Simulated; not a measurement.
Fe12+, 14 electrons, occupied as [Ne] 3s2 3p1 4p1 (not the ground configuration). Method: scalar-relativistic Kohn-Sham, SOGGA, spin-polarised, spherical densities, point nucleus; open shells are filled with parallel spins first; computed with a radial shooting solver on a logarithmic mesh with Libxc functionals.

Unscreened Slater integrals over Kohn-Sham orbitals (eV). They are taken over the spin-up orbitals. Empty in this configuration: 3d.

integral,value
"F0(4p,4p)",17.303
"F2(4p,4p)",9.0313
"F0(4p,3p)",21.448
"F2(4p,3p)",6.8813
"G0(4p,3p)",1.8330
"G2(4p,3p)",2.2506
"F0(4p,3s)",21.393
"G1(4p,3s)",1.9774
"F0(4p,2p)",24.886
"F2(4p,2p)",3.4505
"G0(4p,2p)",1.2516
"G2(4p,2p)",1.4414
"F0(4p,3d)",21.692
"F2(4p,3d)",6.5993
"G1(4p,3d)",2.1324
"G3(4p,3d)",2.1803
"F0(3p,3p)",35.381
"F2(3p,3p)",17.965
"F0(3p,3s)",35.229
"G1(3p,3s)",23.266
"F0(3p,2p)",47.127
"F2(3p,2p)",11.077
"G0(3p,2p)",4.4912
"G2(3p,2p)",4.8057
"F0(3p,3d)",36.347
"F2(3p,3d)",17.894
"G1(3p,3d)",20.256
"G3(3p,3d)",13.247
"F0(3s,3s)",35.138
"F0(3s,2p)",46.168
"G1(3s,2p)",4.4961
"F0(3s,3d)",36.224
"G2(3s,3d)",15.629
"F0(2p,2p)",106.65
"F2(2p,2p)",50.329
"F0(2p,3d)",48.897
"F2(2p,3d)",12.935
"G1(2p,3d)",11.129
"G3(2p,3d)",6.3744
"F0(3d,3d)",38.040
"F2(3d,3d)",19.485
"F4(3d,3d)",12.564

Derived for the open shells (J is the average intra-shell exchange parameter used in DFT+U). 3p: J = F2/5 = 3.593 eV. 4p: J = F2/5 = 1.806 eV.

Timing: the calculation behind this took 0.12 s (wall time) on one thread (processor not recorded).
